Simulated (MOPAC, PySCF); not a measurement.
C₈H₈GeS, SMILES `[GeH2]1[CH]=CC=[C]1c1sccc1` (Ge–C–C–S torsion 180°), neutral singlet in the gas phase. 

Cartesian coordinates (Å):
SMILES: C1=[CH][GeH2][C](c2cccs2)=C1
```xyz
18

C     -2.8304     0.7637     0.1135
C     -3.1776    -0.3777    -0.5193
Ge    -1.5320    -1.2895    -0.9865
C     -0.4956     0.1627    -0.1685
C      0.9392     0.2552    -0.0889
C      1.8743    -0.6456    -0.5648
C      3.2149    -0.2531    -0.3225
C      3.2966     0.9460     0.3378
S      1.7456     1.6015     0.6672
C     -1.4042     1.0567     0.3034
H     -3.5708     1.4783     0.4905
H     -4.2140    -0.6673    -0.6993
H     -1.3263    -2.6493    -0.2967
H     -1.2819    -1.4420    -2.4970
H      1.5904    -1.5672    -1.0764
H      4.0879    -0.8332    -0.6238
H      4.1926     1.4810     0.6499
H     -1.1088     1.9798     0.8158
```
Charge 0, spin multiplicity 1.

All levels are single points at this geometry (PBE0-D3(BJ)/def2-SVP); Pople sets use spherical d functions. Orbital energies aren't observables, and empty levels follow the basis.

SVWN5/6-31G* in PySCF gives gap (eV) = 2.40.

Q: Estimate the gap (eV) from each of these levels: PBE-D3(BJ)/def2-TZVP in PySCF; ωB97X-D3(BJ)/def2-TZVP in PySCF; B3LYP/3-21G in PySCF; B3LYP/6-311+G** (LANL2DZ on Ge) in PySCF; B3LYP/6-31G* in PySCF; B3LYP/LANL2DZ in PySCF; BP86/6-31G* in PySCF; HF/3-21G in PySCF; HF/6-31G* in PySCF; AM1 in MOPAC; PM3 in MOPAC; PM7 in MOPAC.

A: 
```json
[
 {"level": "PBE-D3(BJ)/def2-TZVP in PySCF", "gap (eV)": "2.37"},
 {"level": "ωB97X-D3(BJ)/def2-TZVP in PySCF", "gap (eV)": "7.97"},
 {"level": "B3LYP/3-21G in PySCF", "gap (eV)": "3.78"},
 {"level": "B3LYP/6-311+G** (LANL2DZ on Ge) in PySCF", "gap (eV)": "3.60"},
 {"level": "B3LYP/6-31G* in PySCF", "gap (eV)": "3.70"},
 {"level": "B3LYP/LANL2DZ in PySCF", "gap (eV)": "3.72"},
 {"level": "BP86/6-31G* in PySCF", "gap (eV)": "2.41"},
 {"level": "HF/3-21G in PySCF", "gap (eV)": "9.23"},
 {"level": "HF/6-31G* in PySCF", "gap (eV)": "9.20"},
 {"level": "AM1 in MOPAC", "gap (eV)": "7.91"},
 {"level": "PM3 in MOPAC", "gap (eV)": "7.78"},
 {"level": "PM7 in MOPAC", "gap (eV)": "7.79"}
]
```
